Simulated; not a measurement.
H5AlSi2, SMILES `[AlH2][Si][SiH3]` (charge 0, multiplicity 3).

Z-matrix (Å, degrees):
```
Si
Si 1 2.3304
H 2 1.4879 1 110.22
H 2 1.4881 3 108.26 1 -120.76
H 2 1.4893 3 108.78 4 -118.04
Al 1 2.3900 2 129.62 3 125.35
H 6 1.5838 1 118.74 2 -179.90
H 6 1.5875 7 122.20 1 -180.00
```
Charge 0, spin multiplicity 3.

Q: Give the CASSCF energy and the corrected energy for frozen-core SC-NEVPT2@CASSCF(2e,2o)/cc-pVTZ // PBE0-D3(BJ)/def2-TZVP.

A: 
```
Item                       Result
-------------------  ------------
CASSCF energy        -822.6628 Ha
corrected energy     -822.9538 Ha
```
